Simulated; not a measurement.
**Nudged elastic band run: CH$_{6}$FNSn**

Input:

```yaml
crystal:
  periodic: [false, false, false]
  atoms:
    - { symbol: F, position_ang: [0.122105, 1.616877, 1.231205] }
    - { symbol: C, position_ang: [-0.693575, 1.266958, 0.118225] }
    - { symbol: "N", position_ang: [-0.08083, 0.370723, -0.782893] }
    - { symbol: Sn, position_ang: [0.570461, -1.443843, 0.021041] }
    - { symbol: H, position_ang: [-0.954089, 2.222602, -0.390965] }
    - { symbol: H, position_ang: [-1.6154, 0.814626, 0.549266] }
    - { symbol: H, position_ang: [0.643258, 0.832767, -1.34718] }
    - { symbol: H, position_ang: [0.789867, -2.488637, -1.336641] }
    - { symbol: H, position_ang: [-0.742414, -1.93822, 1.023031] }
    - { symbol: H, position_ang: [2.043718, -1.305252, 0.917912] }
basis:
  gaussian: { orbitals: def2-SVP }
hamiltonian:
  xc: pbe
  dispersion: d4
neb:
  order_check: false
  images: 7
  f_tol: 0.05
  max_iterations: 60
  final_atoms:
    - { symbol: F, position_ang: [-0.87914894, 1.15261002, 1.23129189] }
    - { symbol: C, position_ang: [-0.56523629, 0.60161026, -0.0467586] }
    - { symbol: "N", position_ang: [0.40261671, 1.32849184, -0.76832175] }
    - { symbol: Sn, position_ang: [0.14365912, -1.45631891, 0.30027806] }
    - { symbol: H, position_ang: [-1.51846326, 0.5873894, -0.61629843] }
    - { symbol: H, position_ang: [1.3084803, 1.38030762, -0.28945497] }
    - { symbol: H, position_ang: [0.10153818, 2.28235693, -1.00824549] }
    - { symbol: H, position_ang: [0.08392934, -2.39285186, -1.15245838] }
    - { symbol: H, position_ang: [-0.78492509, -2.22756107, 1.53585254] }
    - { symbol: H, position_ang: [1.79065091, -1.30743322, 0.81711613] }
  initial_path:
    images:
      - { positions_ang: [[0.122105, 1.616877, 1.231205], [-0.693575, 1.266958, 0.118225], [-0.08083, 0.370723, -0.782893], [0.570461, -1.443843, 0.021041], [-0.954089, 2.222602, -0.390965], [-1.6154, 0.814626, 0.549266], [0.643258, 0.832767, -1.34718], [0.789867, -2.488637, -1.336641], [-0.742414, -1.93822, 1.023031], [2.043718, -1.305252, 0.917912]] }
      - { positions_ang: [[-0.12377093, 1.84050505, 0.95506536], [-0.73981929, 1.2458572, 0.07172914], [0.04103071, 0.44791615, -0.51243476], [0.56042302, -1.42305396, 0.02784102], [-0.98615363, 1.90272223, -0.58053932], [-1.36481451, 0.78894901, 0.69609194], [0.77404502, 0.89452083, -1.09408189], [0.6261887, -2.29480288, -1.41143068], [-0.74600257, -1.97594377, 1.04455894], [2.04197449, -1.47806886, 0.80620126]] }
      - { positions_ang: [[-0.36964687, 2.0641331, 0.67892572], [-0.78606357, 1.22475639, 0.02523328], [0.16289141, 0.52510929, -0.24197653], [0.55038503, -1.40226492, 0.03464103], [-1.01821826, 1.58284245, -0.77011365], [-1.11422902, 0.76327203, 0.84291788], [0.90483204, 0.95627467, -0.84098378], [0.46251039, -2.10096875, -1.48622036], [-0.74959115, -2.01366754, 1.06608688], [2.04023098, -1.65088573, 0.69449052]] }
      - { positions_ang: [[-0.6155228, 2.28776115, 0.40278608], [-0.83230786, 1.20365559, -0.02126258], [0.28475212, 0.60230244, 0.02848171], [0.54034705, -1.38147588, 0.04144105], [-1.0502829, 1.26296268, -0.95968797], [-0.86364353, 0.73759504, 0.98974382], [1.03561907, 1.0180285, -0.58788567], [0.29883209, -1.90713463, -1.56101003], [-0.75317972, -2.0513913, 1.08761481], [2.03848748, -1.82370259, 0.58277979]] }
      - { positions_ang: [[-0.86139873, 2.5113892, 0.12664644], [-0.87855214, 1.18255478, -0.06775844], [0.40661283, 0.67949559, 0.29893994], [0.53030906, -1.36068684, 0.04824106], [-1.08234753, 0.9430829, -1.14926229], [-0.61305804, 0.71191806, 1.13656976], [1.16640609, 1.07978234, -0.33478756], [0.13515378, -1.7133005, -1.63579971], [-0.75676829, -2.08911507, 1.10914275], [2.03674397, -1.99651945, 0.47106905]] }
      - { positions_ang: [[-0.86583628, 2.17169441, 0.4028078], [-0.80022318, 1.03731865, -0.06250848], [0.4056138, 0.84174465, 0.03212452], [0.43364658, -1.38459486, 0.11125031], [-1.19137646, 0.85415953, -1.01602133], [-0.13267346, 0.87901545, 0.78006358], [0.90018911, 1.38042598, -0.50315204], [0.12234767, -1.88318834, -1.51496438], [-0.76380749, -2.12372657, 1.2158202], [1.9752207, -1.82424789, 0.55758082]] }
      - { positions_ang: [[-0.87027383, 1.83199961, 0.67896916], [-0.72189421, 0.89208252, -0.05725852], [0.40461477, 1.00399371, -0.2346909], [0.33698409, -1.40850288, 0.17425956], [-1.30040539, 0.76523615, -0.88278036], [0.34771113, 1.04611284, 0.42355739], [0.63397213, 1.68106963, -0.67151652], [0.10954156, -2.05307618, -1.39412905], [-0.77084669, -2.15833807, 1.32249764], [1.91369744, -1.65197634, 0.64409259]] }
      - { positions_ang: [[-0.87471139, 1.49230481, 0.95513053], [-0.64356525, 0.74684639, -0.05200856], [0.40361574, 1.16624277, -0.50150633], [0.24032161, -1.43241089, 0.23726881], [-1.40943432, 0.67631278, -0.7495394], [0.82809571, 1.21321023, 0.06705121], [0.36775516, 1.98171328, -0.839881], [0.09673545, -2.22296402, -1.27329372], [-0.77788589, -2.19294957, 1.42917509], [1.85217417, -1.47970478, 0.73060436]] }
      - { positions_ang: [[-0.87914894, 1.15261002, 1.23129189], [-0.56523629, 0.60161026, -0.0467586], [0.40261671, 1.32849184, -0.76832175], [0.14365912, -1.45631891, 0.30027806], [-1.51846326, 0.5873894, -0.61629843], [1.3084803, 1.38030762, -0.28945497], [0.10153818, 2.28235693, -1.00824549], [0.08392934, -2.39285186, -1.15245838], [-0.78492509, -2.22756107, 1.53585254], [1.79065091, -1.30743322, 0.81711613]] }
```

Launched with:

```bash
$ dft run input.yaml --threads 2 --pin off --max-ram 3072MiB --backend cpu --events-out ev --progress --plain --runs-dir out
```

Output, in part (warnings, iteration lines):

```
NEB end point (image 0): max|allowed force component| = 1.461e-2 eV/Å (the criterion of neb.relax_end_points is 1.000e-2)
NEB end point (image 8): max|allowed force component| = 2.061e-2 eV/Å (the criterion of neb.relax_end_points is 1.000e-2)
NEB iter   1: max|band force component| = 5.525e1 eV/Å  barrier→ = 17.2150 eV  barrier← = 16.9911 eV  Δτ_max = 0.2000 Å  (265 SCF iters)
NEB iter   2: max|band force component| = 7.051e0 eV/Å  barrier→ = 5.2802 eV  barrier← = 5.0564 eV  Δτ_max = 0.2000 Å  (247 SCF iters)
NEB iter   3: max|band force component| = 4.028e0 eV/Å  barrier→ = 4.1656 eV  barrier← = 3.9418 eV  Δτ_max = 0.2000 Å  (234 SCF iters)
NEB iter   4: max|band force component| = 1.471e0 eV/Å  barrier→ = 3.5418 eV  barrier← = 3.3179 eV  Δτ_max = 0.1961 Å  (222 SCF iters)
NEB iter   5: max|band force component| = 1.506e0 eV/Å  barrier→ = 2.9376 eV  barrier← = 2.7138 eV  Δτ_max = 0.2000 Å  (215 SCF iters)
NEB iter   6: max|band force component| = 1.001e0 eV/Å  barrier→ = 2.7786 eV  barrier← = 2.5548 eV  Δτ_max = 0.1959 Å  (216 SCF iters)
NEB iter   7: max|band force component| = 9.788e-1 eV/Å  barrier→ = 3.0064 eV  barrier← = 2.7825 eV  Δτ_max = 0.1969 Å  (208 SCF iters)
NEB iter   8: max|band force component| = 7.914e-1 eV/Å  barrier→ = 2.7566 eV  barrier← = 2.5327 eV  Δτ_max = 0.1331 Å  (201 SCF iters)
NEB iter   9: max|band force component| = 2.704e0 eV/Å  barrier→ = 2.6236 eV  barrier← = 2.3998 eV  CI = image 4  Δτ_max = 0.2000 Å  (205 SCF iters)
NEB iter  10: max|band force component| = 2.618e0 eV/Å  barrier→ = 2.5335 eV  barrier← = 2.3097 eV  CI = image 4  Δτ_max = 0.1998 Å  (208 SCF iters)
NEB iter  11: max|band force component| = 2.367e0 eV/Å  barrier→ = 2.7017 eV  barrier← = 2.4779 eV  CI = image 4  Δτ_max = 0.1960 Å  (206 SCF iters)
NEB iter  12: max|band force component| = 2.211e0 eV/Å  barrier→ = 3.2560 eV  barrier← = 3.0322 eV  CI = image 4  Δτ_max = 0.2000 Å  (208 SCF iters)
NEB iter  13: max|band force component| = 1.674e0 eV/Å  barrier→ = 3.6930 eV  barrier← = 3.4691 eV  CI = image 4  Δτ_max = 0.1941 Å  (209 SCF iters)
NEB iter  14: max|band force component| = 7.658e-1 eV/Å  barrier→ = 3.8258 eV  barrier← = 3.6019 eV  CI = image 4  Δτ_max = 0.1940 Å  (213 SCF iters)
NEB iter  15: max|band force component| = 9.275e-1 eV/Å  barrier→ = 3.7497 eV  barrier← = 3.5259 eV  CI = image 4  Δτ_max = 0.0967 Å  (224 SCF iters)
NEB iter  16: max|band force component| = 8.306e-1 eV/Å  barrier→ = 3.6999 eV  barrier← = 3.4761 eV  CI = image 4  Δτ_max = 0.0955 Å  (205 SCF iters)
NEB iter  17: max|band force component| = 6.717e-1 eV/Å  barrier→ = 3.6621 eV  barrier← = 3.4382 eV  CI = image 4  Δτ_max = 0.1442 Å  (206 SCF iters)
NEB iter  18: max|band force component| = 4.119e-1 eV/Å  barrier→ = 3.6198 eV  barrier← = 3.3960 eV  CI = image 4  Δτ_max = 0.1640 Å  (203 SCF iters)
NEB iter  19: max|band force component| = 4.963e-1 eV/Å  barrier→ = 3.5651 eV  barrier← = 3.3412 eV  CI = image 4  Δτ_max = 0.0826 Å  (202 SCF iters)
NEB iter  20: max|band force component| = 5.370e-1 eV/Å  barrier→ = 3.5333 eV  barrier← = 3.3094 eV  CI = image 4  Δτ_max = 0.1661 Å  (205 SCF iters)
NEB iter  21: max|band force component| = 6.118e-1 eV/Å  barrier→ = 3.4672 eV  barrier← = 3.2434 eV  CI = image 4  Δτ_max = 0.1656 Å  (204 SCF iters)
NEB iter  22: max|band force component| = 6.961e-1 eV/Å  barrier→ = 3.4038 eV  barrier← = 3.1799 eV  CI = image 4  Δτ_max = 0.1658 Å  (202 SCF iters)
NEB iter  23: max|band force component| = 8.259e-1 eV/Å  barrier→ = 3.3457 eV  barrier← = 3.1218 eV  CI = image 4  Δτ_max = 0.1656 Å  (204 SCF iters)
NEB iter  24: max|band force component| = 7.726e-1 eV/Å  barrier→ = 3.2919 eV  barrier← = 3.0680 eV  CI = image 4  Δτ_max = 0.1662 Å  (207 SCF iters)
NEB iter  25: max|band force component| = 7.459e-1 eV/Å  barrier→ = 3.2461 eV  barrier← = 3.0223 eV  CI = image 4  Δτ_max = 0.1658 Å  (206 SCF iters)
NEB iter  26: max|band force component| = 8.509e-1 eV/Å  barrier→ = 3.2321 eV  barrier← = 3.0082 eV  CI = image 4  Δτ_max = 0.0831 Å  (218 SCF iters)
NEB iter  27: max|band force component| = 7.938e-1 eV/Å  barrier→ = 3.2238 eV  barrier← = 3.0000 eV  CI = image 4  Δτ_max = 0.0835 Å  (211 SCF iters)
NEB iter  28: max|band force component| = 5.504e-1 eV/Å  barrier→ = 3.2199 eV  barrier← = 2.9961 eV  CI = image 4  Δτ_max = 0.0837 Å  (210 SCF iters)
NEB iter  29: max|band force component| = 2.780e-1 eV/Å  barrier→ = 3.2182 eV  barrier← = 2.9944 eV  CI = image 4  Δτ_max = 0.0834 Å  (213 SCF iters)
NEB iter  30: max|band force component| = 3.177e-1 eV/Å  barrier→ = 3.2159 eV  barrier← = 2.9921 eV  CI = image 4  Δτ_max = 0.0420 Å  (207 SCF iters)
NEB iter  31: max|band force component| = 2.579e-1 eV/Å  barrier→ = 3.2143 eV  barrier← = 2.9905 eV  CI = image 4  Δτ_max = 0.0415 Å  (213 SCF iters)
NEB iter  32: max|band force component| = 1.509e-1 eV/Å  barrier→ = 3.2122 eV  barrier← = 2.9884 eV  CI = image 4  Δτ_max = 0.0837 Å  (212 SCF iters)
NEB iter  33: max|band force component| = 1.780e-1 eV/Å  barrier→ = 3.2083 eV  barrier← = 2.9844 eV  CI = image 4  Δτ_max = 0.0415 Å  (210 SCF iters)
NEB iter  34: max|band force component| = 2.014e-1 eV/Å  barrier→ = 3.2061 eV  barrier← = 2.9823 eV  CI = image 4  Δτ_max = 0.0207 Å  (213 SCF iters)
NEB iter  35: max|band force component| = 2.333e-1 eV/Å  barrier→ = 3.2050 eV  barrier← = 2.9811 eV  CI = image 4  Δτ_max = 0.0207 Å  (217 SCF iters)
NEB iter  36: max|band force component| = 2.491e-1 eV/Å  barrier→ = 3.2038 eV  barrier← = 2.9800 eV  CI = image 4  Δτ_max = 0.0415 Å  (210 SCF iters)
NEB iter  37: max|band force component| = 2.955e-1 eV/Å  barrier→ = 3.2016 eV  barrier← = 2.9777 eV  CI = image 4  Δτ_max = 0.0832 Å  (214 SCF iters)
NEB iter  38: max|band force component| = 2.736e-1 eV/Å  barrier→ = 3.1971 eV  barrier← = 2.9733 eV  CI = image 4  Δτ_max = 0.0415 Å  (212 SCF iters)
NEB iter  39: max|band force component| = 2.958e-1 eV/Å  barrier→ = 3.1951 eV  barrier← = 2.9713 eV  CI = image 4  Δτ_max = 0.0208 Å  (215 SCF iters)
NEB iter  40: max|band force component| = 2.737e-1 eV/Å  barrier→ = 3.1941 eV  barrier← = 2.9702 eV  CI = image 4  Δτ_max = 0.0207 Å  (219 SCF iters)
NEB iter  41: max|band force component| = 2.403e-1 eV/Å  barrier→ = 3.1931 eV  barrier← = 2.9693 eV  CI = image 4  Δτ_max = 0.0207 Å  (221 SCF iters)
NEB iter  42: max|band force component| = 2.267e-1 eV/Å  barrier→ = 3.1922 eV  barrier← = 2.9684 eV  CI = image 4  Δτ_max = 0.0417 Å  (219 SCF iters)
NEB iter  43: max|band force component| = 2.520e-1 eV/Å  barrier→ = 3.1905 eV  barrier← = 2.9667 eV  CI = image 4  Δτ_max = 0.0415 Å  (217 SCF iters)
NEB iter  44: max|band force component| = 2.647e-1 eV/Å  barrier→ = 3.1889 eV  barrier← = 2.9651 eV  CI = image 4  Δτ_max = 0.0837 Å  (218 SCF iters)
NEB iter  45: max|band force component| = 3.900e-1 eV/Å  barrier→ = 3.1874 eV  barrier← = 2.9636 eV  CI = image 4  Δτ_max = 0.0838 Å  (211 SCF iters)
NEB iter  46: max|band force component| = 4.010e-1 eV/Å  barrier→ = 3.1866 eV  barrier← = 2.9627 eV  CI = image 4  Δτ_max = 0.0836 Å  (211 SCF iters)
NEB iter  47: max|band force component| = 4.768e-1 eV/Å  barrier→ = 3.1861 eV  barrier← = 2.9622 eV  CI = image 4  Δτ_max = 0.0835 Å  (213 SCF iters)
NEB iter  48: max|band force component| = 5.224e-1 eV/Å  barrier→ = 3.1858 eV  barrier← = 2.9620 eV  CI = image 4  Δτ_max = 0.0835 Å  (214 SCF iters)
NEB iter  49: max|band force component| = 8.036e-1 eV/Å  barrier→ = 3.1856 eV  barrier← = 2.9618 eV  CI = image 4  Δτ_max = 0.0417 Å  (213 SCF iters)
NEB iter  50: max|band force component| = 8.159e-1 eV/Å  barrier→ = 3.1855 eV  barrier← = 2.9617 eV  CI = image 4  Δτ_max = 0.0416 Å  (216 SCF iters)
NEB iter  51: max|band force component| = 9.382e-1 eV/Å  barrier→ = 3.1854 eV  barrier← = 2.9616 eV  CI = image 4  Δτ_max = 0.0833 Å  (208 SCF iters)
NEB iter  52: max|band force component| = 1.015e0 eV/Å  barrier→ = 3.1854 eV  barrier← = 2.9615 eV  CI = image 4  Δτ_max = 0.1713 Å  (215 SCF iters)
NEB iter  53: max|band force component| = 9.348e-1 eV/Å  barrier→ = 3.1854 eV  barrier← = 2.9615 eV  CI = image 4  Δτ_max = 0.1710 Å  (216 SCF iters)
NEB iter  54: max|band force component| = 7.437e-1 eV/Å  barrier→ = 3.1853 eV  barrier← = 2.9615 eV  CI = image 4  Δτ_max = 0.1667 Å  (214 SCF iters)
NEB iter  55: max|band force component| = 8.690e-1 eV/Å  barrier→ = 3.1853 eV  barrier← = 2.9615 eV  CI = image 4  Δτ_max = 0.0828 Å  (190 SCF iters)
NEB iter  56: max|band force component| = 3.726e-1 eV/Å  barrier→ = 3.1853 eV  barrier← = 2.9615 eV  CI = image 4  Δτ_max = 0.1667 Å  (190 SCF iters)
NEB iter  57: max|band force component| = 4.357e-1 eV/Å  barrier→ = 3.1853 eV  barrier← = 2.9615 eV  CI = image 4  Δτ_max = 0.1683 Å  (204 SCF iters)
NEB iter  58: max|band force component| = 4.288e-1 eV/Å  barrier→ = 3.1853 eV  barrier← = 2.9615 eV  CI = image 4  Δτ_max = 0.1679 Å  (204 SCF iters)
NEB iter  59: max|band force component| = 5.259e-1 eV/Å  barrier→ = 3.1853 eV  barrier← = 2.9615 eV  CI = image 4  Δτ_max = 0.0829 Å  (188 SCF iters)
NEB iter  60: max|band force component| = 2.656e-1 eV/Å  barrier→ = 3.1853 eV  barrier← = 2.9615 eV  CI = image 4  Δτ_max = 0.0833 Å  (185 SCF iters)
Error: NEB band did not converge after 60 iterations: max|band force component| = 2.66e-1 eV/Å (threshold 5.0e-2); raise `neb.max_iterations` in a new run, which can start from the last band evaluated (`neb.initial_path`, with `crystal.atoms` and `neb.final_atoms` set to its first and last images), …
```

The run ended unconverged. The band didn't meet its force threshold, so its energies are provisional: the largest band force was still 0.27 eV/Å, and over the last iterations the top stayed at 3.19 eV. Neighbouring images lie up to 3.7 Å apart, so the band is torn or far too coarse. The orbitals stay closed-shell, which can raise the energy where a bond breaks towards radicals; this wasn't checked here.

Final band (atoms are numbered from 1 in the order of the input):

```
image  path coordinate (Å)  energy (kJ/mol)  C2–H6 (Å)  N3–Sn4 (Å)  C2–Sn4 (Å)
    0                 0.00              0.0       1.11        2.09        2.99
    1                 2.35             19.3       1.11        2.06        3.08
    2                 4.70             22.4       1.12        2.07        3.06
    3                 7.06              2.8       1.11        2.09        3.03
    4                 9.41            307.3       1.44        2.32        3.31
    5                13.07             83.1       3.66        4.03        4.52
    6                16.73            208.9       2.03        2.76        3.66
    7                20.39             29.0       2.03        2.92        2.22
    8                24.06             21.6       2.04        2.99        2.20
```

Time of the run: 9.1 min on 2 threads of AMD EPYC 7B13 (Zen 3), on a shared host, peak memory 0.15 GiB.
